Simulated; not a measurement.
Exchange energies: the exact (Fock) value of the Kohn-Sham orbitals and density-functional approximations, in hartree. Species: Be3+ 1s1; Ga+ [Ar] 3d10 4s2; Mg2+ [Ne]; Og [Rn] 5f14 6d10 7s2 7p6. Method: non-relativistic Kohn-Sham, exchange-only LDA, spin-polarised, spherical densities, point nucleus; computed with a radial shooting solver on a logarithmic mesh with Libxc functionals. Every spin shell is full or empty, so the densities are truly spherical. Functionals are evaluated on that one density, not self-consistently.

| functional | Be3+ | Ga+ | Mg2+ | Og |
|---|---|---|---|---|
| exact | -1.23241 | -73.0515 | -15.5718 | -645.552 |
| LDA | -1.0576 | -68.950 | -14.226 | -624.79 |
| PBEsol | -1.1552 | -71.317 | -14.998 | -635.45 |
| PW91 | -1.2114 | -73.285 | -15.555 | -645.55 |
| OPTX | -1.2257 | -73.789 | -15.581 | -660.35 |
| WC | -1.1836 | -72.507 | -15.307 | -641.96 |
| SOGGA | -1.1524 | -71.303 | -14.988 | -635.41 |
| G96 | -1.2282 | -73.488 | -15.602 | -648.45 |
| TPSS | -1.2330 | -73.230 | -15.635 | -642.08 |
| revTPSS | -1.2329 | -72.691 | -15.542 | -639.76 |
| MS2 | -1.2332 | -72.958 | -15.617 | -640.95 |
| TASK | -1.2330 | -71.278 | -15.184 | -635.21 |
| MVS | -1.2330 | -73.189 | -15.565 | -645.39 |

Cost: 4 timed runs behind this needed 0.05 to 0.37 s of wall time each, on one thread (processor not recorded).
